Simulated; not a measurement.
`CC[SiH](Cl)OC` + `NCCO` → `CO[SiH](O)Cl` + `CCCCN`  (formal exchange of groups at the Si–C bond)

Isolated molecules relaxed with PBE0-D4/def2-TZVP; ΔE leaves out vibrations. CCSD(T)/CBS is the MP2 limit (def2-TZVPP, def2-QZVPP) plus CCSD(T) − MP2 in def2-TZVPP, frozen cores. This one scheme is used for every species. DFT in def2-TZVPP. B3LYP here is the variant with VWN-RPA as its local correlation; programs differ in this. Each species was taken in one conformer, which may not be the lowest.

```
             level  ΔE (kcal/mol)  difference from CCSD(T)/CBS
          B3LYP-D4          -34.5                          1.6
           ωB97X-V          -34.4                          1.7
           ωB97M-V          -35.0                          1.1
            B2PLYP          -35.6                          0.5
               PBE          -32.3                          3.8
     HF/def2-TZVPP          -36.5                         -0.4
SCS-MP2/def2-QZVPP          -36.9                         -0.8
      HF/CBS(def2)          -36.8                         -0.7
     MP2/CBS(def2)          -37.6                         -1.5
    CCSD/CBS(def2)          -36.3                         -0.2
       CCSD(T)/CBS          -36.1                            0
```

Largest T1 diagnostic among the species: 0.011.

From PBE to PBE0 (25 % exact exchange), in def2-TZVPP and without D4, ΔE moves by −1.3 kcal/mol.

CCSD(T)/CBS has its own doubt, a few kJ/mol and more with outer-core shells, so smaller differences from it don't rank the levels.

Wall-clock times of runs on species here (10 to 16 atoms): PBE0-D4/def2-TZVPP single point (4 runs), 1.9 to 38 s each on 2 to 4 threads, plus one NVIDIA H100 GPU for one of the runs; PBE0-D4/def2-TZVP vibrational analysis, 4.9 min on 2 threads. They ran on AMD EPYC 7R13 or Intel Xeon 6975P-C (where recorded). Some hosts and some GPUs were shared, so the times are rough. The program was a development build.
